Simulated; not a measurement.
Results of a calculation; reference values are marked as such.
Th2+, configuration [Rn] 5f1 6d1. Level of theory: scalar-relativistic Kohn-Sham, PBE, spin-polarised, spherical densities, point nucleus; open shells are filled with parallel spins first (spin-orbit coupling, left out, can overturn this in heavy ions) (a radial shooting solver on a logarithmic mesh with Libxc functionals).

Radial electron density D(r) = 4 pi r^2 rho(r):

r (bohr)  D(r) (e/bohr)  spin D(r)
0.002691          64.69  -0.000147
0.003677          86.36  -0.000192
0.005063          108.6  -0.000236
0.006917          124.6  -0.000279
0.009526          128.9  -0.000346
0.01301           121.1  -0.000508
0.01778           113.6  -0.000849
0.02448           126.7   -0.00116
0.03345           159.9  -0.000263
0.04606           175.0    0.00418
0.06293           149.9     0.0125
0.08597           142.1     0.0213
0.1184            167.9     0.0357
0.1617            135.6     0.0816
0.2227            101.3      0.154
0.3043            119.6      0.135
0.4157            80.56    0.00916
0.5725            40.94     0.0967
0.7821            32.72      0.462
1.077             17.39      0.646
1.471             9.661      0.682
2.01              5.649      0.742
2.768             1.837      0.553
3.782            0.3602      0.227
5.208           0.04653     0.0430
7.115          0.002915    0.00290

D(r) has 4 maxima, at r = 0.00893, 0.0436, 0.121, 0.302 bohr, and minima at 0.0179, 0.0775, 0.216 bohr, inside which lie 1.85, 10.91, 30.05 electrons.

The run behind this needed 0.38 s (wall time) on one thread (processor not recorded).
